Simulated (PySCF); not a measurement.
Task: What does the GFN2-xTB structure of `[C]#C[SiH2]P[SiH3]` [radical] look like in three dimensions? (Doublet state.)

Result: 
```
atom  x, y, z in Å
C1     2.3350   -0.9887   -1.6037
C2     1.8441   -0.6249   -0.5630
Si3    1.2963   -0.1536    1.1471
P4    -0.6169    0.9993    0.8854
Si5   -1.7989   -0.0168   -0.7213
H6     0.9714   -1.3205    1.9733
H7     2.2552    0.7384    1.8058
H8    -0.1036    2.0092    0.0992
H9    -2.8720    0.9153   -1.0674
H10   -0.9776   -0.3286   -1.8875
H11   -2.3276   -1.2264   -0.0940
```

Any rigid rotation of these coordinates is as good. Atoms count from 1 in this order. Si5 (silicon bonded to P and 3 H) is distorted tetrahedral (angles from 105.0° to 111.9°). P4 (phosphorus bonded to 2 Si and H) is pyramidal (angles 107.5°, 97.2° and 96.9°, sum 301.5°, 0.85 Å off the plane of its three neighbours). Si3 (silicon bonded to C, P and 2 H) is distorted tetrahedral (angles from 105.9° to 112.5°).

Bonds between heavy atoms (Å): C1≡C2 1.207, C2–Si3 1.857, Si3–P4 2.249, P4–Si5 2.238.

Structure optimised with GFN2-xTB, isolated species. This method treats the open shell by occupation alone, without spin polarisation.

Point group: C1 (no symmetry element, even within 0.4 Å). No frequency check. Torsions: C2–Si3–P4–Si5 40°.

One conformer stands for the species.

All values are computed, not measured.

Timing: the run behind this (11 atoms in its input) needed 48 s on one thread (processor not recorded).
